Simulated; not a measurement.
Born–Oppenheimer molecular dynamics of H9NO2Si (13 atoms, charge 0, multiplicity 1). It starts from a rough guess of a transition structure, not a stationary point.

All numbers below come from UKS BLYP-D4/STO-3G.

```json
{"ensemble": "NVE (velocity Verlet)", "time step": "0.5 fs", "steps asked": "150", "starting velocities drawn for": "100 K", "seed": "965851"}
```

First frame:

```xyz
13
Properties=species:S:1:pos:R:3
Si -1.273 -0.123 -0.829
H -0.191 -1.034 0.403
H -1.864 0.820 -1.794
H -2.304 -0.300 0.194
O -0.851 -1.194 -1.973
H 0.933 0.922 0.500
O 0.058 1.371 -0.317
H 0.618 -0.788 0.906
N 1.577 0.066 1.302
H -0.359 -1.990 -1.779
H -0.428 2.065 0.122
H 2.512 -0.141 0.988
H 1.573 0.327 2.277
```

(1) What does the run give?

(2) What happens to the structure?

(3) How do temperature and energy run in time?

## Answers

(1) All steps were run.

```yaml
steps_done: 150
time_covered: 75 fs
mean_temperature_over_the_second_half: 947 K
spread_of_the_potential_energy_over_the_second_half: 14.4 meV per atom
mean_potential_energy_of_the_second_half_above_the_start: -93.1 meV per atom
```

The conserved energy stayed within 1.1 meV per atom of its start (net change -0.76 meV per atom), so the integration is sound. The system heated up, since it started high on the potential surface and ran downhill. A run of 0.075 ps of so small a system gives no equilibrium averages. The orbitals stay closed-shell, which can raise the energy where a bond breaks towards radicals; this wasn't checked here. Limits of this set-up: minimal basis.

(2) The step under study would form Si1–O7, H6–N9, H2–H8 and break Si1–H2, H6–O7, H8–N9. These pairs go: Si1–O7 2.07 → 1.69 Å, H6–N9 1.34 → 1.04 Å, H2–H8 0.98 → 0.75 Å, Si1–H2 1.88 → 6.19 Å, H6–O7 1.28 → 2.13 Å, H8–N9 1.34 → 3.52 Å. In the last frame they stand as after the step (other bonds may differ from the relaxed reactants and products). It ends as H2 + H3N + H4O2Si. Pairs count as bonded within 1.25 times the sum of covalent radii (0.12 Å more for H–H). The details hang on the random start.

(3) 
| time (fs) | T (K) | potential energy less start (eV) | conserved less start (meV/atom) |
| --- | --- | --- | --- |
| 0.0 | 100 | 0.000 | 0.00 |
| 6.0 | 481 | -0.548 | -0.46 |
| 12.0 | 737 | -0.918 | -0.86 |
| 18.0 | 696 | -0.856 | -0.64 |
| 24.0 | 693 | -0.845 | -0.19 |
| 30.0 | 1038 | -1.344 | -0.79 |
| 36.0 | 1255 | -1.654 | -0.95 |
| 42.0 | 982 | -1.260 | -0.39 |
| 48.0 | 1019 | -1.308 | -0.16 |
| 54.0 | 867 | -1.095 | -0.35 |
| 60.0 | 928 | -1.187 | -0.79 |
| 66.0 | 941 | -1.207 | -0.81 |
| 72.0 | 791 | -0.986 | -0.31 |

Time of the run: 3.4 min on 1 thread of AMD EPYC 9R45 96-Core Processor (Zen 5), with other jobs on the host, peak memory 0.14 GiB.
